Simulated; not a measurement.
Gas-phase electronic energies from the program, PBE0-D4/def2-TZVP geometries. CCSD(T)/CBS adds triple-zeta CCSD(T) − MP2 to the extrapolated MP2 energy (def2 sets, frozen cores). This one scheme is used for every species. DFT in def2-TZVPP. One conformer a species, not always the lowest.

`N[SiH2]CBO` + HCl → `N[SiH2]CCl` + `BO`  (substitution at a C–B bond)

Question: Is it downhill or uphill in electronic energy at CCSD(T)/CBS, and by how much? (An estimate is asked.)

Answer: The calculation gave: Uphill: ΔE = +88.8 kJ/mol.

Question: What do these levels give: r2SCANh-D4, r2SCAN0-D4, B2PLYP, PBE-QIDH, r2SCANh, r2SCAN0? (Best estimate.)

Answer: Computed: r2SCANh-D4 93.8, r2SCAN0-D4 94.3, B2PLYP 86.1, PBE-QIDH 92.9, r2SCANh 93.2, r2SCAN0 93.6 kJ/mol.

Largest T1 diagnostic among the species: 0.014.

From BLYP to BHLYP (50 % exact exchange), in def2-TZVPP and without D4, ΔE moves by +5.3 kJ/mol. In def2-TZVPP, CCSD(T) changes the Hartree–Fock value by +12.3 kJ/mol (the triples alone add −0.0 kJ/mol) and MP2 changes it by +13.8 kJ/mol.

Wall-clock times of runs on species here: PBE0-D4/def2-TZVP vibrational analysis (4 runs), 1.5 s to 3.1 min each. They ran on 2 to 4 threads of Arm Neoverse V2 or Intel Xeon 6975P-C (where recorded). Some shared hosts; development build.
